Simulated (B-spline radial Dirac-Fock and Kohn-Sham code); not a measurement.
**Photoemission from Th at 3450 eV, detector at θ = 30°, φ = 0°**

System: the Th atom, [Rn] 6d2 7s2. Calculated with a radial B-spline solver, using Dirac-Hartree-Slater photoionisation with a Latter tail; cross sections with all multipoles, angular parameters from the dipole term and its interference with E2. Thresholds are tabulated edges, those marked * orbital energies of the model. For linearly polarised light dσ/dΩ = σ/(4π) [1 + β P₂(cos θ) + (δ + γ cos²θ) sin θ cos φ], with θ from the polarisation vector and φ the angle between the beam and the projection of the electron momentum on the plane normal to the polarisation. The dipole factor is 1 + βP₂ and the non-dipole term is the rest of the bracket. Open shells are filled statistically over j.

```tsv
subshell	threshold (eV)	σ (kb)	β	γ	δ	dipole factor	non-dipole term	dσ/dΩ (kb/sr)
3d5/2	3332.0	286	0.41	-0.10	-0.014	1.257	-0.043	27.7
4s	1330.0	9.27	1.77	0.64	-0.002	2.109	+0.238	1.73
4p1/2	1168.0	11.4	1.61	0.28	-0.005	2.005	+0.102	1.92
4p3/2	966.4	28.7	1.58	0.06	0.000	1.988	+0.023	4.59
4d3/2	712.1	32.9	1.33	-0.01	0.031	1.830	+0.013	4.82
4d5/2	675.2	45.5	1.36	0.04	0.028	1.848	+0.030	6.80
4f5/2	342.4	18.3	1.07	0.58	0.145	1.666	+0.291	2.86
4f7/2	333.1	22.8	1.04	0.61	0.145	1.652	+0.301	3.54
5s	290.0	2.59	1.80	0.40	-0.003	2.125	+0.150	0.469
5p1/2	229.0	2.95	1.70	0.11	-0.010	2.065	+0.037	0.493
5p3/2	182.0	6.80	1.67	-0.01	-0.001	2.043	-0.004	1.10
5d3/2	92.50	5.96	1.41	0.06	0.032	1.883	+0.040	0.912
5d5/2	85.40	8.15	1.41	0.12	0.029	1.880	+0.059	1.26
6s	50.02*	0.559	1.81	0.36	-0.003	2.128	+0.134	0.101
6p1/2	32.99*	0.549	1.72	0.09	-0.010	2.074	+0.028	0.0919
6p3/2	24.46*	1.18	1.68	-0.02	0.000	2.052	-0.007	0.191
6d3/2	5.19*	0.106	1.42	0.07	0.032	1.890	+0.044	0.0164
6d5/2	4.57*	0.136	1.41	0.13	0.029	1.884	+0.062	0.0211
7s	5.73*	0.0658	1.81	0.35	-0.003	2.129	+0.131	0.0118
```
